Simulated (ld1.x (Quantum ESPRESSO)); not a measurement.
Building the ultrasoft potential for Lu (Z = 71) (PBEsol, scalar-relativistic).

```json
{
  "Element": "Lu",
  "Generator": "ld1.x (Quantum ESPRESSO) 7.5",
  "Type": "ultrasoft",
  "Functional": "PBEsol",
  "Relativity": "scalar-relativistic",
  "Frozen core": "[Kr] 4d10 4f14",
  "Valence charge": "11",
  "Reference configuration": "5s2 5p6 5d1 6s0 6p0 (charge +2)",
  "Partial waves": "5s (bound): rcut 2.00, rcutus 2.30 bohr; 6s (bound, empty): rcut 2.00, rcutus 2.30 bohr; 5p (bound): rcut 1.80, rcutus 2.25 bohr; 6p (bound, empty): rcut 1.80, rcutus 2.25 bohr; 5d (bound): rcut 2.70, rcutus 2.95 bohr; 5d channel at -0.65 Ry: rcut 2.70, rcutus 2.95 bohr",
  "Local potential": "all-electron potential smoothed inside 1.70 bohr (lloc = -1)",
  "Core correction": "Bessel-smoothed model core, default radius (core density twice the valence density)",
  "Augmentation charge": "PSQ, radius 1.95 bohr"
}
```

Task: Does this generation succeed?

Result: No. ld1.x (Quantum ESPRESSO) 7.5 stopped with "chargeps: negative rho": the spherical valence density built from the smooth waves and the augmentation charge turned negative at some radius.

The run behind this lasted 0.93 s of wall time on one thread (processor not recorded).
